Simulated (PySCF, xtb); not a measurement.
CH₆BFO, neutral, multiplicity 1. Atoms are numbered in the order given.

```xyz
10

B     -1.1512    -0.0179    -0.1066
H     -1.3997    -0.4393     1.0160
H     -1.7642    -0.4975    -1.0465
F     -0.8844     1.3231    -0.1690
C      1.4068    -0.4321     0.5776
O      0.3994    -0.7006    -0.4097
H      1.1355    -0.8807     1.5459
H      1.4431     0.6584     0.6777
H      2.3772    -0.8100     0.2256
H      0.2881    -1.6523    -0.5525
```

Coordinates come from a B3LYP-D3(BJ)/def2-SVP optimisation.

The numbers are results of PySCF 2.14.0 with IEF-PCM-B3LYP/def2-SVP, not measurements.

The values are the electrostatic part of the solvation free energy, E(continuum) − E(gas) at the gas-phase geometry, in a cavity of scaled van der Waals radii (PySCF's table); cavitation and dispersion terms are not included. In vacuum the orbital gap is 7.66 eV. The dipole moment in vacuum is 5.00 D.

Computed values in water (ε = 78.36), dimethylsulfoxide (ε = 46.83), cyclohexanone (ε = 15.62):
```json
[
 {"solvent": "water", "ε": "78.36", "ΔG(elec) (kcal/mol)": "-9.9", "dipole (D)": "5.88", "gap (eV)": "8.95"},
 {"solvent": "dimethylsulfoxide", "ε": "46.83", "ΔG(elec) (kcal/mol)": "-9.8", "dipole (D)": "5.86", "gap (eV)": "8.93"},
 {"solvent": "cyclohexanone", "ε": "15.62", "ΔG(elec) (kcal/mol)": "-9.2", "dipole (D)": "5.81", "gap (eV)": "8.86"}
]
```

For comparison, GFN2-xTB/ALPB(water) (xtb, at the GFN2-xTB geometry, all terms of that model) gives -12.1 kcal/mol.
